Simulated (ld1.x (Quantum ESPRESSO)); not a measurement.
## astatine (At): one change to an RRKJ potential, before and after

* Element: astatine
* Generator: ld1.x (Quantum ESPRESSO) 7.5
* Type: norm-conserving RRKJ (Kleinman–Bylander form)
* Functional: PBE
* Relativity: scalar-relativistic
* Frozen core: [Xe] 4f14
* Valence charge: 17
* Reference configuration: 5d10 6s2 6p5
* Partial waves: 6p (bound): rc 1.70 bohr; 5d (bound): rc 1.40 bohr; 6s (bound): rc 1.75 bohr
* Local potential: the s channel
* Core correction: a·sin(br)/r model core, default radius (core density twice the valence density)

All-electron outer shells of the reference configuration (PBE, scalar-relativistic, ld1.x):

| shell | level (eV) | outermost node (bohr) | outermost maximum (bohr) |
| --- | --- | --- | --- |
| 5s | -186.52 | 0.43 | 0.74 |
| 5p | -116.83 | 0.46 | 0.82 |
| 5d | -39.62 | 0.49 | 0.97 |
| 6s | -19.37 | 0.93 | 1.70 |
| 6p | -6.67 | 1.07 | 2.19 |

Change: core correction a·sin(br)/r model core inside 1.02 bohr.

Cutoffs: the cutoffs (Ry, on a coarse ladder) from which the occupation-weighted sum of valence levels, in a spherical-Bessel basis at the reference potential, stays within 10 and 1 mRy of its value at 400 Ry; they do not see the model core or the augmentation charge, which bear on the density cutoff. Errors are all-electron minus pseudo energies relative to the spin-unpolarised reference configuration.

Q: What does the change do?

A: The potential gets neither clearly harder nor softer (80 Ry and 140 Ry → 80 Ry and 140 Ry); the errors of the 7 common tests hardly move; neither file shows a bound ghost. The default core radius of the base comes out at 0.78 bohr. A wider model core is smoother and lowers the density cutoff, which this test does not measure.

```csv
quantity,base,changed
"cutoff, loose",80 Ry,80 Ry
"cutoff, tight",140 Ry,140 Ry
bound ghosts,none,none
"error for 5d10 6s2 6p4, meV [ΔE 10.48 eV]",-2.5,-2.6
"error for 5d10 6s2 6p3, meV [ΔE 29.19 eV]",-2.7,-2.7
"error for 5d10 6s2 6p2, meV [ΔE 56.81 eV]",-2.7,-2.7
"error for 5d10 6s2 6p5.3, meV [ΔE -1.68 eV]",+1.0,+0.9
"error for 5d9 6s2 6p5, meV [ΔE 46.37 eV]",-154,-153
"error for 5d10 6s1 6p6, meV [ΔE 12.87 eV]",-4.8,-4.7
"error for 5d10 6s2 6p1, meV [ΔE 93.93 eV]",-14,-14
s: phases at 1.89 bohr within 0.05 rad from the reference energy up to (Ry; the scan ends near 5),4.8,4.8
p: phases at 1.89 bohr within 0.05 rad from the reference energy up to (Ry; the scan ends near 5),1.2,1.2
d: phases at 1.89 bohr within 0.05 rad from the reference energy up to (Ry; the scan ends near 5),0.9,0.9
```

Of two timed runs behind this, the shorter needed 3.1 s of wall time and the longer 5.4 s, on one thread (processor not recorded).
